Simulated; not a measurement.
Question: The mean radii <r> (bohr) of the occupied orbitals of an atom or ion are listed with their occupations. Calculated with a radial shooting solver on a logarithmic mesh with Libxc functionals: scalar-relativistic Kohn-Sham, OLYP, spin-polarised, spherical densities, finite nucleus; Fermi nuclear charge, rms radius of each element as measured or else 0.836 A^(1/3) + 0.57 fm.

| orbital | occ. | <r> |
|---|---|---|
| 1s up | 1 | 0.01302 |
| 1s down | 1 | 0.01302 |
| 2s up | 1 | 0.05460 |
| 2s down | 1 | 0.05460 |
| 2p up | 3 | 0.05131 |
| 2p down | 3 | 0.05131 |
| 3s up | 1 | 0.1409 |
| 3s down | 1 | 0.1409 |
| 3p up | 3 | 0.1458 |
| 3p down | 3 | 0.1458 |
| 3d up | 5 | 0.1329 |
| 3d down | 5 | 0.1328 |
| 4s up | 1 | 0.3040 |
| 4s down | 1 | 0.3040 |
| 4p up | 3 | 0.3287 |
| 4p down | 3 | 0.3287 |
| 4d up | 5 | 0.3403 |
| 4d down | 5 | 0.3403 |
| 4f up | 7 | 0.3335 |
| 4f down | 7 | 0.3333 |
| 5s up | 1 | 0.6267 |
| 5s down | 1 | 0.6250 |
| 5p up | 3 | 0.7073 |
| 5p down | 3 | 0.7047 |
| 5d up | 5 | 0.8252 |
| 5d down | 5 | 0.8216 |
| 6s up | 1 | 1.380 |
| 6s down | 1 | 1.397 |
| 6p up | 3 | 1.722 |
| 6p down | 3 | 1.764 |
| 5f up | 7 | 1.311 |
| 7s up | 1 | 3.694 |

Name the element and its charge. Open shells, if any, are filled with parallel spins first.

Answer: Z = 95, americium, charge +1: Am+ in [Rn] 5f7 7s1. The 1s radius gives Z: for a bare nucleus <r> = (2 gamma + 1)/(2Z) with gamma = sqrt(1 - (Z/c)^2), 0.01285 bohr for Z = 95, and screening makes it slightly larger (0.01302 here). The occupations add up to 94, and the charge is Z minus that.

Timing: the calculation behind this took 0.42 s (wall time) on one thread (processor not recorded).
